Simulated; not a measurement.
Results of a calculation; reference values are marked as such.
Isoelectronic series with 40 electrons, each ion in its NIST ground configuration. Level of theory: scalar-relativistic Kohn-Sham, PBE, spin-unpolarised, spherical densities, point nucleus (a radial shooting solver on a logarithmic mesh with Libxc functionals). Total energies (hartree) and orbital eigenvalues (eV) (* marks an orbital that is empty in some or all of the ions):

ion    configuration  E (hartree)        5s*        4f*         4d         4p         4s
Pu54+       [Kr] 4d4  -27377.9132  -2284.436  -2902.390  -3220.888  -3585.034  -3997.372
Am55+       [Kr] 4d4  -28089.0900  -2366.106  -3004.503  -3329.744  -3704.815  -4136.936
Cm56+       [Kr] 4d4  -28812.8753  -2449.523  -3108.336  -3440.415  -3826.706  -4279.598
Bk57+       [Kr] 4d4  -29549.5278  -2534.719  -3213.888  -3552.904  -3950.718  -4425.426
Cf58+       [Kr] 4d4  -30299.3213  -2621.725  -3321.160  -3667.213  -4076.863  -4574.490
Es59+       [Kr] 4d4  -31062.5456  -2710.576  -3430.153  -3783.347  -4205.154  -4726.866
Fm60+       [Kr] 4d4  -31839.5082  -2801.309  -3540.866  -3901.308  -4335.604  -4882.632
Md61+       [Kr] 4d4  -32630.5359  -2893.962  -3653.300  -4021.100  -4468.224  -5041.874
No62+       [Kr] 4d4  -33435.9762  -2988.576  -3767.456  -4142.726  -4603.028  -5204.681
Lr63+       [Kr] 4d4  -34256.1998  -3085.194  -3883.334  -4266.189  -4740.028  -5371.150
Rf64+       [Kr] 4d4  -35091.6029  -3183.863  -4000.934  -4391.492  -4879.238  -5541.382
Db65+       [Kr] 4d4  -35942.6094  -3284.633  -4120.256  -4518.639  -5020.672  -5715.488
Sg66+       [Kr] 4d4  -36809.6744  -3387.556  -4241.302  -4647.633  -5164.342  -5893.584
Bh67+       [Kr] 4d4  -37693.2872  -3492.689  -4364.070  -4778.478  -5310.263  -6075.798
Hs68+       [Kr] 4d4  -38593.9754  -3600.093  -4488.563  -4911.176  -5458.449  -6262.264
Mt69+       [Kr] 4d4  -39512.3096  -3709.833  -4614.779  -5045.730  -5608.914  -6453.131
Ds70+       [Kr] 4d4  -40448.9085  -3821.981  -4742.719  -5182.145  -5761.672  -6648.556

Time and hardware: 17 timed runs behind this needed 0.11 to 0.13 s of wall time each (median 0.13 s), on one thread (processor not recorded).
